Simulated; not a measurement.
Total energies of SiF2Me2 (C₂H₆F₂Si) from the program at PBE-D4/def2-TZVP, gas phase (1 Eh = 27.2114 eV = 2625.5 kJ/mol). The reference geometry is relaxed at PBE0-D4/def2-SVP.

```tsv
state	geometry	energy (Eh)
charge 0 singlet	reference	-568.85269
charge 1 doublet	reference	-568.45621
free Si atom (triplet)	–	-289.22285
free F atom (doublet)	–	-99.66912
free C atom (triplet)	–	-37.79597
free H atom (doublet)	–	-0.49962
```

**Question.** Work out the vertical ionisation energy to the doublet.

**Answer.** E(charge 1 doublet) − E(charge 0 singlet) = -568.45621 − (-568.85269) = 0.39648 Eh = 10.79 eV. For comparison, −ε of the highest occupied level is 7.61 eV at this level, 3.18 eV less.

**Question.** What is the binding energy per atom against free atoms?

**Answer.** Atoms: 1 × (-289.22285) + 2 × (-99.66912) + 2 × (-37.79597) + 6 × (-0.49962) = -567.15075 Eh. Binding: -567.15075 − (-568.85269) = 1.70194 Eh = 46.31 eV, or 4.21 eV for each of 11 atoms (no zero-point energy, no counterpoise term).

Cost: of two timed runs behind this (PBE-D4/def2-TZVP single point; inputs of 11 atoms), the shorter needed 4 s of wall time and the longer 8.1 s, on 4 threads of Intel Xeon at 2.5 GHz. The hosts were shared, so the times are rough. The program was a development build.
